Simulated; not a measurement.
AlMe3 adduct: PBE0-D4/def2-TZVP single points on relaxed structures, gas phase. Binding counts from free atoms in the multiplicity of their measured ground term, without zero-point energy. The structures are stationary points that may keep the symmetry of their start. Remarks come from the PBE and PBE0 runs and from stability tests at other levels; not every state was tested. HOMO above LUMO (over both spins in singlets and doublets, within one spin in higher multiplets; at PBE or PBE0), or a gap under 0.15 eV within one spin, warns that the state may not be the lowest or that an electron is smeared out.

(1) Estimate the order by vertical IE (eV), lowest first.
A. Al(SeMe2)Me3 (C5H15AlSe) (singlet)
B. Al(NHMe2)Me3 (C5H16AlN) (singlet)

(1) B (8.64), A (8.70).

In full:

```
                 species  atoms    state          geometry  HOMO (eV)  LUMO (eV)  gap (eV)  vertical IE (eV)  vertical triplet (eV)  binding per atom (eV)  point group (within 0.1 Å)                                                                                                                                                                     remarks
Al(SeMe2)Me3 (C5H15AlSe)     22  singlet   PBE-D4/def2-SVP      -6.93      -0.37      6.56              8.70                   5.01                   3.74                           –  gap within one spin near zero at PBE or PBE0 (+1 doublet), HOMO above LUMO (+1 doublet), gap within one spin near zero at PBE or PBE0 (triplet), HOMO above LUMO (triplet)
  Al(SMe2)Me3 (C5H15AlS)     22  singlet   PBE-D4/def2-SVP      -6.92       0.06      6.98              8.74                   5.58                   3.78                           –                             gap within one spin near zero at PBE or PBE0 (+1 doublet), HOMO above LUMO (+1 doublet), gap within one spin near zero at PBE or PBE0 (triplet)
 Al(NHMe2)Me3 (C5H16AlN)     23  singlet  PBE0-D4/def2-SVP      -6.77       0.39      7.15              8.64                   6.22                   3.82                           –  gap within one spin near zero at PBE or PBE0 (+1 doublet), HOMO above LUMO (+1 doublet), gap within one spin near zero at PBE or PBE0 (triplet), HOMO above LUMO (triplet)
```

The gap (eV) runs from 6.56 (Al(SeMe2)Me3) to 7.15 (Al(NHMe2)Me3). The vertical IE (eV) runs from 8.64 (Al(NHMe2)Me3) to 8.74 (Al(SMe2)Me3). The vertical triplet (eV) runs from 5.01 (Al(SeMe2)Me3) to 6.22 (Al(NHMe2)Me3).

Wall time of the runs, where recorded: PBE0-D4/def2-TZVP single point (9 runs, 22 to 23 atoms), 1.9 to 18 s each; PBE0-D4/def2-SVP relaxation (23 atoms), 11 s; PBE-D4/def2-SVP relaxation (2 runs, 22 atoms), 15 to 39 s each. They ran on one NVIDIA H100 GPU, with 2 threads of AMD EPYC 7R13. Launch command of the longest: `dft run in.yaml --threads 2 --pin off --events-out ev --progress --plain --max-ram 32768MiB --backend cuda --devices 0, --max-vram 18GiB`. This isn't a like-for-like benchmark. The hosts and some GPUs were shared, and the program was a development build.
